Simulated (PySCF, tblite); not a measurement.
Isomers of C6H8Ge. Computed values, GFN2-xTB/tblite, gas phase, harmonic and unscaled. This tight-binding method is rough: wavenumbers can miss measured ones by several per cent, in bad cases by 10 to 20. Modes of hydrogen on germanium can be 10 to 20 % off. One conformer each.

Electronic energies: PBE0-D3(BJ)/def2-SVP at its own geometries (PySCF, gas phase).

```tsv
SMILES	electronic energy, lowest = 0 (kJ/mol)
C#C[C@H]1C=C[CH2][GeH2]1	74.7
C#CC1=C[CH2][GeH2][CH2]1	52.5
C#[C][Ge@H]([CH3])[C]#CC	159.7
C=CC1=[CH][GeH2][CH]=C1	0.0
```

Question: How do GFN2-xTB zero-point energies change the relative energies?

Answer: 
```tsv
SMILES	ZPE (kJ/mol)	of it from modes above 1550 cm⁻¹	electronic (kJ/mol)	with ZPE, lowest = 0 (kJ/mol)	lowest mode (cm⁻¹)	rings
C=CC1=[CH][GeH2][CH]=C1	286.9	154.2	0.0	0.0	38	1
C#CC1=C[CH2][GeH2][CH2]1	284.1	156.4	52.5	49.8	35	1
C#C[C@H]1C=C[CH2][GeH2]1	284.0	156.8	74.7	71.7	29	1
C#[C][Ge@H]([CH3])[C]#CC	282.0	166.5	159.7	154.8	38	0
```

The zero-point energies span 4.9 kJ/mol, from `C#[C][Ge@H]([CH3])[C]#CC` to `C=CC1=[CH][GeH2][CH]=C1`. The order is unchanged.

Question: And how do the electronic energies of GFN2-xTB itself compare?

Answer: `C=CC1=[CH][GeH2][CH]=C1` 0.0; `C#CC1=C[CH2][GeH2][CH2]1` 10.1; `C#C[C@H]1C=C[CH2][GeH2]1` 33.8; `C#[C][Ge@H]([CH3])[C]#CC` 133.6 kJ/mol, lowest = 0. Against the energies above, taken from the same isomer `C=CC1=[CH][GeH2][CH]=C1`, the largest difference is 42.4 kJ/mol. The two levels were optimised apart and needn't hold the same conformer.

Question: What do entropy and thermal enthalpy add at 298.15 K and 1 bar (rigid rotor, harmonic oscillator, one conformer each)?

Answer: 
```tsv
SMILES	point group	symmetry number	S (J/(mol K))	H − H(0) (kJ/mol)	ZPE + H − H(0) − TS (kJ/mol)
C=CC1=[CH][GeH2][CH]=C1	Cs	1	372.5	23.56	199.4
C#CC1=C[CH2][GeH2][CH2]1	Cs	1	380.6	24.53	195.2
C#C[C@H]1C=C[CH2][GeH2]1	C1	1	381.7	24.51	194.7
C#[C][Ge@H]([CH3])[C]#CC	C1	1	440.4	31.58	182.3
```

Wall-clock times with 15 atoms in the input: PBE0-D3(BJ)/def2-SVP geometry optimisation in PySCF (4 runs), 84 s to 2.5 min each. They ran on one thread of various Arm Neoverse and Intel Xeon processors. The times give a sense of scale. The hosts were shared with other jobs, which can slow a run.
